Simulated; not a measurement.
PBE against PBE0 for Ge2H2O, multiplicity 1. Each level is taken at its own relaxed geometries (where no basis is named, def2-TZVP; correlated levels with the program's default frozen cores; DFT functionals carry a dispersion term only where D3 is named).

The structure compared is the lowest at PBE0 among those that both levels reach and that pass the checks made (modes over 15 cm⁻¹, clear bonding, no singlet with degenerate open orbitals and, where defined, T1 under 0.022 for singlets or 0.03 for open shells and <S²> within 0.1 of the pure value). Its geometry at PBE:

```xyz
5

O      1.0283    -0.0279     0.8912
Ge     1.9679    -0.0037    -0.6353
Ge    -0.4606     0.0116    -0.3586
H     -1.2568     1.2759     0.0781
H     -1.2789    -1.2559     0.0245
```
Charge 0, spin multiplicity 1.

```tsv
quantity	PBE	PBE0	MP2
[OH][GeH]=[Ge] (Cs) above [O]1[Ge][GeH2]1 (Cs) (kcal/mol)	23.1	?	-
mean Ge–Ge bond (Å)	2.444	?	2.399
mean Ge–H bond (Å)	1.557	?	1.531
shortest O–Ge bond (Å)	1.793	?	1.781
longest O–Ge bond (Å)	1.944	?	1.918
highest mode (cm⁻¹)	2041	?	2202
harmonic zero-point energy (kcal/mol)	11.11	?	11.93
```

Q: Estimate the withheld PBE0 values from the levels shown.

A: 
- [OH][GeH]=[Ge] (Cs) above [O]1[Ge][GeH2]1 (Cs) (kcal/mol), PBE0: 21.2
- mean Ge–Ge bond (Å), PBE0: 2.415
- mean Ge–H bond (Å), PBE0: 1.542
- shortest O–Ge bond (Å), PBE0: 1.772
- longest O–Ge bond (Å), PBE0: 1.895
- highest mode (cm⁻¹), PBE0: 2126
- harmonic zero-point energy (kcal/mol), PBE0: 11.68

PBE − PBE0: [OH][GeH]=[Ge] (Cs) above [O]1[Ge][GeH2]1 (Cs) (kcal/mol) +1.9; mean Ge–Ge bond (Å) +0.029; mean Ge–H bond (Å) +0.014; shortest O–Ge bond (Å) +0.021; longest O–Ge bond (Å) +0.049; highest mode (cm⁻¹) -85; harmonic zero-point energy (kcal/mol) -0.58.

A dash: that level gave no like point that passes the checks.

From some starts the two end differently, for example:
- [H][Ge@SP3]1=[GeH][O]1: PBE gives same bonds (C1 minimum); PBE0 gives lost Ge–Ge (bonds: 2 Ge–H, 2 Ge–O) (Cs minimum, +10.6 kcal/mol above the structure compared).
- [O]=[GeH][GeH]: PBE gives [O]1[GeH]=[GeH]1 (C1 minimum); PBE0 gives lost Ge–Ge; formed Ge–O (bonds: 2 Ge–H, 2 Ge–O) (C2 minimum, +9.5 kcal/mol above the structure compared).

Energy differences are electronic, without zero-point terms. The ab initio and DFT runs are restricted. MP2 started from a stationary point reached with PBE0/def2-TZVP. Only some starts were tried; other isomers or loose complexes may lie lower. Modes are matched by rank, not by symmetry. 

PBE0 is itself an approximate functional, so these are differences between two approximations. Differences are taken before rounding.
Bonds are judged by distance (1.2 times the sum of covalent radii, 1.32 for bridging hydrogen, 1.5 where pieces are held stiffly; atoms across a flat four-ring of two O, N, S or halogen bridges, and doubly bridged s-block atoms, are not joined).
